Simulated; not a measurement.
Problem. Neutral radon, [Rn]. Method: non-relativistic Kohn-Sham, PBE, spin-polarised, spherical densities, point nucleus; computed with a radial shooting solver on a logarithmic mesh with Libxc functionals. Every spin shell is full or empty, so the densities are truly spherical. Functionals are evaluated on that one density, not self-consistently. Rank these orbital-free kinetic functionals by their error against the exact value of the orbitals, and give that value: Thomas-Fermi, TF + vW, TF + vW/5, LC94, APBEK, Thakkar, Pearson, LKT, PG1, DePristo-Kress.

Solution. Exact: 21865.8 hartree. From best to worst, with 100 (|E| - |E exact|)/|E exact| (equal figures are ties): LC94 +0.04, APBEK +0.06, DePristo-Kress -0.18, Thakkar -0.78, Pearson -0.80, TF + vW/5 +2.41, Thomas-Fermi -4.49, PG1 +12.07, LKT +15.49, TF + vW +30.05.

The calculation behind this took 0.27 s (wall time) on one thread (processor not recorded).
